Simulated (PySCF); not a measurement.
Isomers of C4H11NSi, one GFN2-xTB conformer each. Single-point energies are computed at PBE0/pcSseg-1 (PySCF, gas phase, no added dispersion term), electronic only.

Question: Rank them by PBE0/pcSseg-1 energy, lowest first (kcal/mol).
A. `[CH3:1][C@@H:2]1[CH2:3][CH2:4][NH:5][SiH2:6]1` with C1–C2–C3–C4 -162°, C2–C3–C4–N5 43°, C3–C4–N5–Si6 -29°, C4–N5–Si6–C2 6°
B. `[NH2:1][SiH2:2][CH:3]1[CH2:4][CH2:5][CH2:6]1` with H–N1–Si2–C3 -43° and 179°, N1–Si2–C3–C4 -62°, Si2–C3–C4–C5 -103°, C3–C4–C5–C6 -13°, C4–C5–C6–C3 13°, Si2–C3–C6–C5 104°
C. `[CH3:1][C@@H:2]1[CH2:3][CH2:4][Si@@H:5]1[NH2:6]` with C4–Si5–N6–H 90° and -50°
D. `[CH3:1][CH2:2][CH2:3]/[CH:4]=[N:5]/[SiH3:6]` with C1–C2–C3–C4 66°, C2–C3–C4–N5 -136°

Answer: A (0.0), C (3.8), B (14.4), D (20.2).

As drawn, the lowest has an N–H bond and an Si–C bond, which the highest lacks; the highest has a C=N bond, which the lowest lacks. GFN2-xTB itself gives, in the same order: 0.0, 23.0, 16.2, 12.0. Both levels put the same isomer lowest; measured from each level's own lowest isomer, the values differ by up to 19.2 kcal/mol (C[C@@H]1CC[Si@@H]1N: 23.0 against 3.8).

Question: Which frontier levels, dipoles and rotational constants go with these structures?

Answer: 
| SMILES | HOMO (eV, PBE0/pcSseg-1) | LUMO (eV) | dipole (D) | A, B, C (MHz) |
| --- | --- | --- | --- | --- |
| C[C@@H]1CCN[SiH2]1 | -6.47 | 0.79 | 0.89 | 4120, 2756, 1809 |
| C[C@@H]1CC[Si@@H]1N | -6.86 | 0.94 | 1.22 | 3618, 2677, 1836 |
| N[SiH2]C1CCC1 | -7.20 | 0.89 | 1.10 | 5866, 1791, 1579 |
| CCC/C=N/[SiH3] | -6.78 | -0.44 | 1.72 | 7470, 1094, 1013 |

Timing: 4 timed runs behind this (PBE0/pcSseg-1 NMR shielding; inputs of 17 atoms) took 16 to 59 s of wall time each, on one thread of Arm Neoverse V1 or Intel Xeon at 2.5 GHz (where recorded). Some hosts were shared, so the times are rough.
